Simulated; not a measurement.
Values are calculated unless marked as measured or tabulated.
The dubnium ion Db65+, configuration [Kr] 4d4.

Code: a radial shooting solver on a logarithmic mesh with Libxc functionals. Model: scalar-relativistic Kohn-Sham, PBE, spin-unpolarised, spherical densities, point nucleus.

Energy parts (hartree):
part                       energy
total                 -35942.6094
kinetic                46606.0814
electron-nucleus      -88239.2803
Hartree                 6129.0804
exchange-correlation    -438.4910

Orbitals (lengths in bohr, moments of r in powers of bohr; <r^-3> diverges for s and p1/2; r(max) is where P^2 peaks):
orbital	occ.	eigenvalue (hartree)	<r^2>	<r>	r(max)	<r^-3>
1s	2	-6112.541	0.0001741	0.01100	0.006166	-
2s	2	-1322.558	0.002553	0.04615	0.03863	-
2p	6	-1063.537	0.002510	0.04516	0.03475	85670
3s	2	-449.8050	0.01617	0.1187	0.1103	-
3p	6	-379.2833	0.01840	0.1259	0.1167	22620
3d	10	-332.8406	0.01539	0.1151	0.09588	2179
4s	2	-210.0403	0.06442	0.2391	0.2354	-
4p	6	-184.5063	0.07482	0.2569	0.2543	7859
4d	4	-166.0569	0.07477	0.2556	0.2504	754.2
4f	0	-151.4166	0.06091	0.2327	0.2032	191.6
5s	0	-120.7080	0.1872	0.4091	0.4217	-
5p	0	-109.1226	0.2150	0.4375	0.4542	3532

The highest occupied level is 4d at -4518.6 eV. For comparison, the ionisation energy in NIST's Atomic Spectra Database is 4620 eV (theoretical). In exact Kohn-Sham theory the highest level is minus the ionisation energy, but local and semilocal functionals leave it too shallow, through self-interaction and a potential that decays too fast; potentials with the right tail come closer.

Beside tabulated values, note that spin-unpolarised runs miss the spin-polarisation part of the exchange energy of open shells, and scalar-relativistic runs lack spin-orbit coupling.

The run behind this took 0.13 s (wall time) on one thread (processor not recorded).
